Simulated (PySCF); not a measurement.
# Structure elucidation problem

Molecular formula: C7H15NSi. Simulated spectra:

1H NMR (300 MHz, computed): δ 6.60 (m, 1H), 5.45 (m, 1H), 5.41 (m, 1H), 5.32 (m, 1H), 5.32 (m, 1H), 4.64 (t, 2H), 2.57 (s, 6H), 2.22 (t, 2H).

13C{1H} NMR (computed): δ 149.1 (C), 146.9 (CH), 124.7 (CH2), 121.3 (CH2), 41.0 (CH3, 2C), 19.7 (CH2).

- structure optimised with GFN2-xTB
- shielding tensors at PBE0/pcSseg-1 (GIAO)
- program: PySCF 2.14
- one averaged value for each set of equivalent atoms, relativity neglected, one computed conformer, no solvent

Referencing at the same level of theory: 1H (σref 31.72) and 13C (σref 186.93) vs TMS.

Problem. Choose the structure that fits.
A. C=C([SiH3])/C=N/C(C)(C)C
B. C=CC(=C)C[SiH2]N(C)C
C. C=CN([SiH3])[C@H](C)C(=C)C

Solution. B. 

1. The formula gives 2 degrees of unsaturation (no ring in the answer).
2. 6 carbon signals for 7 carbons: some carbons are equivalent by symmetry or fast rotation.
3. Carbon types of the structure: 1 × C, 1 × CH, 3 × CH2, 2 × CH3, leaving 2 H on heteroatoms.
4. δC 149.1: fully substituted alkene carbon; the olefinic region.
5. δC 146.9: alkene CH; as expected for a trigonal carbon in a double bond.
6. δC 124.7, 121.3: terminal =CH2 carbon; the olefinic region.
7. δH 2.57: hydrogen on a methyl carbon bonded to N; its carbon carries N, hence the downfield position.
8. δH 2.22: hydrogen on an allylic sp3 CH2 bonded to Si; allylic position.

The others: C=C([SiH3])/C=N/C(C)(C)C would give 5 carbon signals, not 6; C=CN([SiH3])[C@H](C)C(=C)C would give 7 carbon signals, not 6.

Shifts are as computed. Against solution values, carbons near 30 ppm lie about +3 ppm off and those near 130 ppm about +5 ppm. Of 1211 compounds with measured shifts, 218 miss one by over three times the rms of a fit or turn the order of signals round; such compounds aren't used in these exercises. Multiplicities follow the n + 1 count of equivalent neighbours, as no J values were calculated; m marks all less simple cases, F and P coupling included.

Cost: 3 timed runs behind this (PBE0/pcSseg-1 NMR shielding; inputs of 24 atoms) took 97 s to 2.9 min of wall time each, on one thread of Arm Neoverse V1 or Intel Xeon at 2.5 GHz. The hosts were shared with other jobs, which can slow a run.
